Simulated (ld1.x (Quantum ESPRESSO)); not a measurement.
# Am: TM pseudisation with PBE, scalar-relativistic reference atom.

ld1.x (Quantum ESPRESSO) 7.5 was run on this input:

```
&input
   title='Am', zed=95., rel=1, dft='PBE', iswitch=3,
   config='[Rn] 5f6 6d1 7s2 7p0',
   nld=3, rlderiv=3.50, eminld=-6.0, emaxld=5.0, deld=0.02
 /
 &inputp
   pseudotype=2, tm=.true., lloc=-1, rcloc=2.95,
   nlcc=.false.,
   file_pseudopw='Am.UPF', file_wfcaegen='ae.wfc', file_wfcncgen='nc.wfc', file_beta='beta', file_chi='chi'
 /
3
6S  1  0   2.00   0.00  1.65  1.65  0.0
6P  2  1   6.00   0.00  1.65  1.65  0.0
6D  3  2   1.00   0.00  3.20  3.20  0.0
 &test
   configts(1)='6s2 6p6 6d1 7s2 7p0'
 /
```

Command:

```bash
ld1.x < Am.in > Am.out
```

The program printed (shortened: banner, matrices, multipoles, cross overlaps and the repeated all-electron block are left out):

```
[... start of the log left out ...]
     Message from routine run_pseudo:
     Warning: convergence not achieved
     Computing logarithmic derivative in   3.49870
     Computing the partial wave expansion
     R is outside the sphere for l=    0 j= 0.00
     R is outside the sphere for l=    1 j= 0.00
     R is outside the sphere for l=    2 j= 0.00

     ---------------------- Testing the pseudopotential ----------------------

     Am
     scalar relativistic calculation

     atomic number is 95.00   valence charge is 11.00
     dft =PBE   lsd =0 sic =0 latt =0  beta=0.20 tr2=1.0E-14
     mesh =1293 r(mesh) =  99.09937 xmin = -7.00 dx = 0.01250

     n l     nl             e AE (Ry)        e PS (Ry)    De AE-PS (Ry)
     1 0     6S   1( 2.00)       -3.97123       -2.82988       -1.14135  !
     2 1     6P   1( 6.00)       -1.86204       -0.75973       -1.10232  !
     3 2     6D   1( 1.00)       -0.15432       -0.00000       -0.15432  !
     2 0     7S   1( 2.00)       -0.32703       -0.00000       -0.32703  !
     3 1     7P   1( 0.00)       -0.08224       -0.02467       -0.05757  !

     eps = 1.7E-01  iter =201

     Etot =  -60780.656295 Ry,  -30390.328147 Ha, -826962.957361 eV
     Etotps =   -61.977284 Ry,     -30.988642 Ha,    -843.243904 eV

     Ekin =      14.903743 Ry,       7.451871 Ha,     202.775748 eV
     Encl =    -114.440280 Ry,     -57.220140 Ha,   -1557.039337 eV
     Ehrt =      54.390998 Ry,      27.195499 Ha,     740.027221 eV
     Ecxc =      -8.839779 Ry,      -4.419890 Ha,    -120.271324 eV
     Epseu=      -7.991964 Ry,      -3.995982 Ha,    -108.736212 eV

     ---------------------- End of pseudopotential test ----------------------
```

The run took about 2.4 s on one core of a shared server CPU.
